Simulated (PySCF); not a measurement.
CH11Ga2NP2

CH11Ga2NP2 is a small molecule, neutral, singlet. The structure, one conformer, was relaxed in the gas phase by PBE0-D3(BJ)/def2-SVP. No frequency run checks that it is a minimum.

SMILES: C[NH][GaH-]1[PH2+][GaH2-][PH2+]1

```xyz
17

P    -0.774   -0.470   -1.750
Ga    1.648   -0.154   -1.831
P     1.190    1.567   -0.174
Ga   -1.204    0.959    0.193
N    -1.338   -0.162    1.650
C    -0.387   -1.199    1.950
H    -1.265   -1.797   -1.670
H    -1.455   -0.025   -2.910
H     2.101    0.442   -3.206
H     2.305   -1.374   -1.097
H     2.023    1.510    0.971
H     1.466    2.887   -0.610
H    -2.196    2.143   -0.040
H    -1.779    0.221    2.480
H    -0.835   -2.008    2.556
H     0.524   -0.861    2.489
H    -0.033   -1.677    1.020
```
Atoms count from 1 in this order.

Shieldings: GIAO PBE0/pcSseg-1. Shifts are against computed references at the same level: C TMS (σ 184.4 ppm), H TMS (σ 31.27 ppm). Core levels by delta-SCF with SCAN, pcX-2 on the ionised atom and pcseg-1 elsewhere, spin-free X2C (2p3/2 is the spin-free 2p value less a third of a first-order spin-orbit splitting); from the vacuum level, for chosen atoms.

**Question.** Give the NMR and core-level values of the distinct atoms.

**Answer.** 
```tsv
atoms	bonded to	σ (ppm)	δ (ppm)	core level (eV)
P1	2 Ga + 2 H	506.7	-	2p3/2 136.30
Ga2	2 P + 2 H	1565.6	-	-
P3	2 Ga + 2 H	515.3	-	2p3/2 136.09
Ga4	1 N + 2 P + 1 H	1465.5	-	-
N5	1 C + 1 Ga + 1 H	239.8	-	1s 403.43
C6	1 N + 3 H	148.3	36.1	1s 291.18
H7	1 P	27.81	3.46	-
H8	1 P	28.02	3.24	-
H9	1 Ga	26.71	4.56	-
H10	1 Ga	26.64	4.62	-
H11	1 P	27.89	3.38	-
H12	1 P	28.15	3.12	-
H13	1 Ga	26.41	4.86	-
H14	1 N	31.55	-0.28	-
H15 H16 H17	1 C	28.42	2.84	-
```

Values are those of this one static structure, with the three H of a rotating XH3 group averaged; atoms that internal rotation interchanges would show their mean in an NMR spectrum.

**Question.** By CAM-B3LYP/def2-SVPD (TDDFT singlets, Tamm-Dancoff triplets, ionisation by delta-SCF), where does absorption start, and what does vertical ionisation take?

**Answer.** The lowest singlet lies at 4.74 eV (f 0.004), the strongest of the first 6 at 5.70 eV (f 0.066), the lowest triplet at 4.50 eV; vertical ionisation takes 8.03 eV.

Shieldings and excitations lack spin-orbit coupling, which matters at and next to atoms heavier than Zn.

Time and hardware: 3 timed runs behind this (inputs of 17 atoms) took 45 s to 4.3 min of wall time each, on one thread of Arm Neoverse V1. Of these: PBE0/pcSseg-1 NMR shielding, 45 s; TDDFT CAM-B3LYP/def2-SVPD, 4.3 min. Each time covers all that its run computed. The hosts were shared, so the times are rough.
